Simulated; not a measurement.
Reactions of C₂H₆AlN, SMILES `C=[CH][AlH][NH2]`.

Computed with an electronic-structure code on PBE0-D4/def2-TZVP structures; ΔE is electronic, products minus reactants. CCSD(T)/CBS adds triple-zeta CCSD(T) − MP2 to the extrapolated MP2 energy (def2 sets, frozen cores). This one scheme is used for every species. DFT in def2-TZVPP. B3LYP here is the variant with VWN-RPA as its local correlation; programs differ in this. For Se outer-core shells are correlated without core-valence functions, which leaves a few kJ/mol of doubt a bond. Scalar relativity is left out up to krypton. Each species was taken in one conformer, which may not be the lowest.

```json
{"reaction": "`C=[CH][AlH][NH2]` + CH₄ → `C=[CH][AlH][CH3]` + NH₃", "CCSD(T)/CBS(def2) (kJ/mol)": "101"}
{"reaction": "`C=[CH][AlH][NH2]` + `ClCC=[Se]` → `[NH2][AlH][CH2]C=[Se]` + `C=CCl`", "CCSD(T)/CBS(def2) (kJ/mol)": "?"}
{"reaction": "`C=[CH][AlH][NH2]` + `F[SiH2]C[SiH3]` → `C=[CH][AlH][CH2][SiH3]` + `N[SiH2]F`", "CCSD(T)/CBS(def2) (kJ/mol)": "21"}
{"reaction": "`C=[CH][AlH][NH2]` + `CNC[SiH2]Cl` → `[NH2][AlH][CH2][SiH2]Cl` + `C=CNC`", "CCSD(T)/CBS(def2) (kJ/mol)": "?"}
{"reaction": "`C=[CH][AlH][NH2]` + H₂O → `C=[CH][AlH][OH]` + NH₃", "CCSD(T)/CBS(def2) (kJ/mol)": "-45"}
{"reaction": "`C=[CH][AlH][NH2]` + H–F → `C=[CH][AlH][F]` + NH₃", "CCSD(T)/CBS(def2) (kJ/mol)": "?"}
{"reaction": "`C=[CH][AlH][NH2]` → `[CH3][AlH][CH]=N`", "CCSD(T)/CBS(def2) (kJ/mol)": "128"}
{"reaction": "`C=[CH][AlH][NH2]` → `CC#[N+][AlH3-]`", "CCSD(T)/CBS(def2) (kJ/mol)": "93"}
{"reaction": "`C=[CH][AlH][NH2]` → `C[N]1[CH2][AlH]1`", "CCSD(T)/CBS(def2) (kJ/mol)": "186"}
{"reaction": "`C=[CH][AlH][NH2]` + HCl → `[NH2][AlH][Cl]` + `C=C`", "CCSD(T)/CBS(def2) (kJ/mol)": "-166"}
```

Fill in the missing values. (Estimate.)

Computed: `C=[CH][AlH][NH2]` + `ClCC=[Se]` → `[NH2][AlH][CH2]C=[Se]` + `C=CCl`: -30.3 kJ/mol; `C=[CH][AlH][NH2]` + `CNC[SiH2]Cl` → `[NH2][AlH][CH2][SiH2]Cl` + `C=CNC`: -68.8 kJ/mol; `C=[CH][AlH][NH2]` + H–F → `C=[CH][AlH][F]` + NH₃: -97.6 kJ/mol.

Largest T1 diagnostic: 0.017, for `[NH2][AlH][CH2]C=[Se]`.

Wall-clock times of runs on species here (2 to 14 atoms): PBE0-D4/def2-TZVPP single point (23 runs), 0.15 to 12 s each on 2 to 4 threads; PBE0-D4/def2-TZVP relaxation (23 runs), 0.65 to 97 s each on 2 to 4 threads; CCSD(T)/def2-TZVPP single point (23 runs), 0.25 s to 10 min each on 2 to 4 threads, plus one NVIDIA H100 GPU for one of the runs; PBE0-D4/def2-TZVP vibrational analysis (19 runs), 0.8 s to 6.6 min each on 2 to 4 threads. They ran on various AMD EPYC, Arm Neoverse and Intel Xeon processors (where recorded). Some hosts and some GPUs were shared, so the times are rough. The program was a development build.
